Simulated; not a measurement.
Species: C₂H₃ClF₂, charge 0, singlet. C2H3ClF2 (2-chloro-1,1-difluoroethane, SMILES FC(F)CCl).
B3LYP-D3(BJ)/def2-TZVP minimum from the program:
```
C
H 1 1.0868
H 1 1.0874 2 110.29
C 1 1.5116 2 109.57 3 -120.88
F 4 1.3603 1 110.73 2 171.89
F 4 1.3697 5 107.39 1 117.64
H 4 1.0913 5 108.37 6 117.04
Cl 1 1.7889 2 108.03 3 118.48
```

Atomisation energy term by term, kcal/mol (programs: the program). UHF or UKS for unpaired electrons; spin-orbit terms are left out. Correlated methods leave the cores frozen. Rows without X2C or -DK are non-relativistic. CBS(X,Y): correlation extrapolated as X^-3, Hartree-Fock from the larger set. A bracket is a step between two methods taken in the basis named. 'core' is core correlation in cc-pwCVTZ (1s frozen past Ne), 'X2C' scalar relativity in cc-pVTZ-DK, both at CCSD(T). For partners of very few electrons the exact lower level stands in for a higher one.

| term | basis | kcal/mol |
|---|---|---|
| Hartree-Fock | cc-pV(Q+d)Z | 507.16 |
| CCSD correlation | CBS(cc-pV(T+d)Z,cc-pV(Q+d)Z) | 190.94 |
| (T) | CBS(cc-pV(T+d)Z,cc-pV(Q+d)Z) | 14.97 |
| CCSDT(Q) - CCSD(T) | cc-pV(D+d)Z | 0.71 |
| core correlation | cc-pwCVTZ | 2.42 |
| scalar relativity | X2C, cc-pVTZ-DK | -0.90 |
| minus zero-point energy | B3LYP-D3(BJ)/def2-TZVP, harmonic | -32.49 |
| sum: D0 |  | 682.8 |
